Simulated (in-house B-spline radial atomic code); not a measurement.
Inner levels of rutherfordium as electrons are removed. A shift is the extra binding of the orbital against the neutral atom ([Rn] 5f14 6d2 7s2). The density at the nucleus is averaged over the nuclear charge. Computed with an all-electron radial atomic-structure program (B-spline basis): Dirac-Hartree-Fock, average of the configuration, finite nuclei.

```tsv
ion	configuration	shift of 2s1/2 (eV)	shift of 2p1/2 (eV)	shift of 1s1/2 (eV)	radius of 2s1/2 (bohr)	radius of 2p1/2 (bohr)	radius of 1s1/2 (bohr)	Σ<r²> (bohr²)	change of density at nucleus (bohr⁻³)
Rf81+	[Ar] 3d5	6708.9	6760.98	6908.28	0.046009	0.036479	0.011242	0.22767	-162706
Rf82+	[Ar] 3d4	6970.66	7026.3	7180.09	0.045986	0.03646	0.011242	0.2116	-156038
Rf83+	[Ar] 3d3	7234.62	7293.95	7454.44	0.045963	0.03644	0.011242	0.19586	-149278
Rf84+	[Ar] 3d2	7500.79	7563.93	7731.36	0.045939	0.03642	0.011242	0.18043	-142428
Rf85+	[Ar] 3d1	7769.15	7836.22	8010.83	0.045915	0.036399	0.011242	0.16531	-135485
Rf86+	[Ne] 3s2 3p6	?	?	?	?	?	?	?	?
Rf87+	[Ne] 3s2 3p5	8303.14	8382.5	8607.97	0.045856	0.036373	0.011241	0.13311	-136770
Rf88+	[Ne] 3s2 3p4	?	?	?	?	?	?	?	?
Rf89+	[Ne] 3s2 3p3	8834.91	8931.2	9245.23	0.045787	0.036315	0.011238	0.099065	-153934
Rf90+	[Ne] 3s2 3p2	9103.25	9208.22	9567.39	0.045752	0.036286	0.011236	0.082399	-162783
Rf91+	[Ne] 3s2 3p1	?	?	?	?	?	?	?	?
Rf92+	[Ne] 3s2	9644.87	9767.62	10218.8	0.045681	0.036226	0.011233	0.049762	-181031
Rf93+	[Ne] 3s1	9910.04	10054.5	10548.1	0.04568	0.036193	0.011232	0.034729	-481790
Rf94+	[He] 2s2 2p6	10176.6	10342.9	10879.5	0.045655	0.036159	0.011231	0.019872	-786770
```

(1) Fill in the row of Rf86+.

(2) Fill in the row of Rf88+.

(3) Fill in the row of Rf91+.

## Answers

(1) shift of 2s1/2 (eV): 8039.72; shift of 2p1/2 (eV): 8110.84; shift of 1s1/2 (eV): 8292.86; radius of 2s1/2 (bohr): 0.04589; radius of 2p1/2 (bohr): 0.036378; radius of 1s1/2 (bohr): 0.011242; Σ<r²> (bohr²): 0.1505; change of density at nucleus (bohr⁻³): -128450.

(2) shift of 2s1/2 (eV): 8568.2; shift of 2p1/2 (eV): 8655.96; shift of 1s1/2 (eV): 8925.42; radius of 2s1/2 (bohr): 0.045822; radius of 2p1/2 (bohr): 0.036345; radius of 1s1/2 (bohr): 0.011239; Σ<r²> (bohr²): 0.11597; change of density at nucleus (bohr⁻³): -145264.

(3) shift of 2s1/2 (eV): 9373.24; shift of 2p1/2 (eV): 9487.03; shift of 1s1/2 (eV): 9891.9; radius of 2s1/2 (bohr): 0.045717; radius of 2p1/2 (bohr): 0.036256; radius of 1s1/2 (bohr): 0.011235; Σ<r²> (bohr²): 0.065966; change of density at nucleus (bohr⁻³): -171814.

Run times: 15 timed runs behind this needed 0.34 to 2.5 s of wall time each (median 0.45 s), on one thread (processor not recorded).
